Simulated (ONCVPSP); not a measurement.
**lead: ONCV pseudisation with PBEsol, scalar-relativistic reference atom.**

Input for ONCVPSP 4.0.1:

```
# ATOM AND REFERENCE CONFIGURATION
# atsym  z   nc   nv     iexc    psfile
  Pb 82.00   11    3  -116133      upf
#
#   n    l    f
    1    0    2.00
    2    0    2.00
    2    1    6.00
    3    0    2.00
    3    1    6.00
    3    2   10.00
    4    0    2.00
    4    1    6.00
    4    2   10.00
    4    3   14.00
    5    0    2.00
    5    1    6.00
    5    2   10.00
    6    0    2.00
#
# PSEUDOPOTENTIAL AND OPTIMIZATION
# lmax
    2
#
#   l,   rc,      ep,       ncon, nbas, qcut
    0    1.60    0.00    5    8    3.20
    1    1.25    0.00    4    7   13.60
    2    1.60    0.00    4    8    7.90
#
# LOCAL POTENTIAL
# lloc, lpopt,  rc(5),   dvloc0
    4    5    1.15    1.00
#
# VANDERBILT-KLEINMAN-BYLANDER PROJECTORs
# l, nproj, debl
    0    2    3.60
    1    3    3.20
    2    2    0.50
#
# MODEL CORE CHARGE
# icmod, fcfact, rcfact
    3    5.25    1.15
#
# LOG DERIVATIVE ANALYSIS
# epsh1, epsh2, depsh
   -5.00    5.00    0.04
#
# OUTPUT GRID
# rlmax, drl
    6.00    0.01
#
# TEST CONFIGURATIONS
# ncnf
    4
# nvcnf
#   n    l    f
    4
    5    1    6.00
    5    2   10.00
    6    0    2.00
    6    1    2.00
#
    4
    5    1    6.00
    5    2   10.00
    6    0    2.00
    6    1    1.00
#
    3
    5    1    6.00
    5    2   10.00
    6    0    1.00
#
    4
    5    1    6.00
    5    2   10.00
    6    0    0.00
    6    1    4.00
#
```

Command:

```bash
oncvpsp.x < Pb.dat > Pb.out
```

Output (shortened: citation, most of the input echo, consistency checks and plot data are left out):

```
ONCVPSP  (Optimized Norm-Conservinng Vanderbilt PSeudopotential)
scalar-relativistic version 4.0.1

#   n    l    f        energy (Ha)
    1    0    2.00    -3.2385436E+03
    2    0    2.00    -5.7976559E+02
    2    1    6.00    -4.9735970E+02
    3    0    2.00    -1.3963753E+02
    3    1    6.00    -1.1601604E+02
    3    2   10.00    -9.1937776E+01
    4    0    2.00    -3.2079793E+01
    4    1    6.00    -2.4339828E+01
    4    2   10.00    -1.5389027E+01
    4    3   14.00    -5.5043635E+00
    5    0    2.00    -5.9169143E+00
    5    1    6.00    -3.7717274E+00
    5    2   10.00    -1.3919042E+00
    6    0    2.00    -1.0114522E+00

Reference configufation results
  iterations    20
  all-electron total energy (Ha)   -2.08755826D+04

Begin loop to  construct optimized pseudo wave functions
and semi-local pseudopoentials for all angular momenta

   Wellstate for l =  0  n =  8
     eigenvalue =   2.5885
     asymptotic potential =   3.0885
     half-point radius =  2.9289

Calculating optimized projector #   1

 for l=   0

    Fraction of norm inside rc  0.194184
    Optimizing pswf for qcut=   3.19 a_B^-1,  ecut=   5.09 Ha

optimize: ERROR ps0norm > uunorm, code will stop
```

The run stopped because the continuity conditions at rc already need more norm inside rc than the all-electron wave has, so norm conservation cannot be met.

The run took about 0.42 s on one core of a shared server CPU.
